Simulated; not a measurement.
Ligand exchange: GaH(CH3)(NH2) + Zn(NH2)2 → GaH(NH2)2 + Zn(CH3)(NH2)

Species: GaH(CH3)(NH2), singlet; Zn(NH2)2, singlet; GaH(NH2)2, singlet; Zn(CH3)(NH2), singlet. The partners trade CH3 for NH2: Ga–CH3 and Zn–NH2 bonds give way to Ga–NH2 and Zn–CH3.

Shapes, held fixed at every level: PBE0-D4/def2-TZVP. Programs: an electronic-structure code. Electronic energies: no zero-point or thermal term.

**Question.** Estimate ΔE of this reaction.

**Answer.** wB97M-V/def2-TZVPP gives ΔE = -19.5 kJ/mol; the levels span -31.8 to -16.0. The median of the levels is -19.5. No measured value is set beside it here. Relativity is left out for Ga, Zn unless named. Core time is wall time times threads, on shared x86 and Arm servers, and rough.

```csv
level,kind,ΔE (kJ/mol),core time (sum over the molecules)
HF/def2-SVP,Hartree–Fock,-31.8,–
HF/def2-TZVPP,Hartree–Fock,-23.0,–
PBE-D4/def2-TZVPP,GGA,-16.0,19 s
r2SCAN-D4/def2-TZVPP,meta-GGA,-18.4,36 s
BHLYP-D4/def2-TZVPP,global hybrid,-21.0,23 s
wB97X-V/def2-TZVPP,range-separated hybrid,-19.1,58 s
wB97M-V/def2-TZVPP,range-separated hybrid,-19.5,83 s
```

Run times: 31 timed runs behind this (inputs of 7 to 9 atoms) needed 1.1 s to 2.1 min of wall time each (median 3.7 s), on 2 to 4 threads of AMD EPYC 7R13 or Arm Neoverse V2 (where recorded), plus one NVIDIA H100 GPU for one of the runs. Some hosts and some GPUs were shared, so the times are rough. The program was a development build.
